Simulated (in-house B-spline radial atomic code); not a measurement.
Radial electron density of At⁴⁺, [Xe] 4f14 5d10 6s2 6p1. Computed with a radial B-spline atomic code at the basis-set limit: scalar-relativistic (X2C) wB97X, spin-polarised, spherical fractional occupations, Fermi nucleus of rms radius 5.53912 fm.

Caution: exact exchange at fractional occupations of open shells leaves self-interaction of up to several eV.

One-electron X2C: radii and densities carry no picture-change correction, so inner-shell <1/r> comes out high (for 1s by about 2 % at Z = 33, 5 % at 54, 10 % at 75, 30 % at 118) and <r> low.

Columns: r (bohr), 4πr²n(r) (electrons per bohr), bar.

```
0.000235    4.037 #
0.000293    5.398 #
0.000366    7.195 ##
0.000457    9.538 ###
 0.00057    12.57 ###
 0.00071    16.44 ####
0.000886    21.43 ######
 0.00111    27.86 ########
 0.00138    35.58 ##########
 0.00172    45.07 ############
 0.00214    56.23 ###############
 0.00267    69.17 ###################
 0.00334    83.46 #######################
 0.00416    97.74 ##########################
 0.00519    110.9 ##############################
 0.00647      121 #################################
 0.00808      126 ##################################
  0.0101    124.7 ##################################
  0.0126    117.8 ################################
  0.0157    109.2 #############################
  0.0195    105.2 ############################
  0.0244    112.3 ##############################
  0.0304    131.4 ###################################
  0.0379    153.6 #########################################
  0.0473      163 ############################################
   0.059    151.1 #########################################
  0.0736    131.2 ###################################
  0.0918    129.4 ###################################
   0.115    147.9 ########################################
   0.143    150.8 #########################################
   0.178    119.7 ################################
   0.222    90.34 ########################
   0.277    96.33 ##########################
   0.346    105.2 ############################
   0.431    81.52 ######################
   0.538     47.6 #############
   0.671    32.38 #########
   0.837    27.97 ########
    1.04    20.79 ######
     1.3    11.93 ###
    1.62    6.097 ##
    2.03    2.898 #
    2.53    1.165 
    3.15   0.3192 
    3.93  0.05242 
     4.9 0.004952 
    6.11 0.0002082 
    7.63 3.486e-06
```

On this grid the curve has 4 maxima, near 0.00808, 0.0473, 0.143, 0.346 bohr.

The 6s up radial function P(r) = rR(r), positive near the nucleus:

| r (bohr) | P |
| --- | --- |
| 0.000235 | 0.02569 |
| 0.000366 | 0.03426 |
| 0.00057 | 0.04518 |
| 0.000886 | 0.05878 |
| 0.00138 | 0.07523 |
| 0.00214 | 0.09339 |
| 0.00334 | 0.1109 |
| 0.00519 | 0.1208 |
| 0.00808 | 0.1115 |
| 0.0126 | 0.0665 |
| 0.0195 | -0.02214 |
| 0.0304 | -0.1295 |
| 0.0473 | -0.153 |
| 0.0736 | 0.01549 |
| 0.115 | 0.2231 |
| 0.178 | 0.03278 |
| 0.277 | -0.318 |
| 0.431 | 0.07373 |
| 0.671 | 0.4704 |
| 1.04 | -0.2534 |
| 1.62 | -0.8892 |
| 2.53 | -0.5216 |
| 3.93 | -0.08371 |
| 6.11 | -0.002551 |

The calculation behind this took 4.2 s (wall time) on one thread (processor not recorded).
